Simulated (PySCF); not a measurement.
Run record: geometry optimisation, `O([SiH3])[Si@H]1O[SiH2]C[C@H]1C`.

Computed with PBE0-D3(BJ)/def2-SVP geometry optimisation, gas phase (PySCF 2.14.0). Start geometry: GFN2-xTB. The input is one job of a driver script: a line of settings, then coordinates in Å.

Input:
```
{"job": {"xc": "PBE0", "basis": "def2-SVP", "d3": "d3bj", "grid": 1, "kind": "geom"}, "charge": 0, "multiplicity": 1}
C     -0.935939    -1.515704    -0.113435
C     -1.041259    -0.310984     0.822018
C     -2.031974     0.722722     0.255937
Si    -1.055239     1.874680    -0.907469
O      0.428075     1.706197    -0.226653
Si     0.629817     0.605608     0.962930
O      1.910088    -0.326086     0.661036
Si     3.021359    -0.916448    -0.365226
H     -0.245541    -2.252972     0.291156
H     -1.908802    -1.990053    -0.246117
H     -0.572241    -1.206793    -1.092076
H     -1.411255    -0.670878     1.786629
H     -2.886904     0.224908    -0.203579
H     -2.428708     1.320029     1.080881
H     -1.395334     3.286966    -0.778996
H     -0.955274     1.414976    -2.290623
H      0.918511     1.306177     2.203437
H      3.881431    -1.696387     0.521326
H      2.351138    -1.758260    -1.358373
H      3.722903     0.192979    -1.005837
```

Output:
```
step   0  E = -1139.49358146  max force = 0.022630
step   1  E = -1139.50348434  max force = 0.002763
step   2  E = -1139.50391172  max force = 0.001138
step   3  E = -1139.50396608  max force = 0.001039
step   4  E = -1139.50400377  max force = 0.000953
step   5  E = -1139.50405210  max force = 0.000823
step   6  E = -1139.50412106  max force = 0.001403
step   7  E = -1139.50417749  max force = 0.001267
step   8  E = -1139.50422023  max force = 0.000669
step   9  E = -1139.50424573  max force = 0.000401
step  10  E = -1139.50425832  max force = 0.000515
step  11  E = -1139.50428188  max force = 0.000441
step  12  E = -1139.50429457  max force = 0.000367
optimisation converged
```

Energies in Eh; «max force» is the largest Cartesian gradient component in Eh/bohr.

Question: Give the first gradient maximum in eV/Å.

Answer: With 1 Eh/bohr = 51.422 eV/Å, 1.164 eV/Å.

In short: final energy -1139.50429 Eh after 12 steps; dipole 1.71 D.

Rough CPU time on one thread of a shared machine: about 9 min.
Labels such as C1 count atoms from 1, the log's own numbers from 0.

Cost: the PBE0-D3(BJ)/def2-SVP geometry optimisation behind this (20 atoms in its input) took 8.8 min on one thread (processor not recorded).
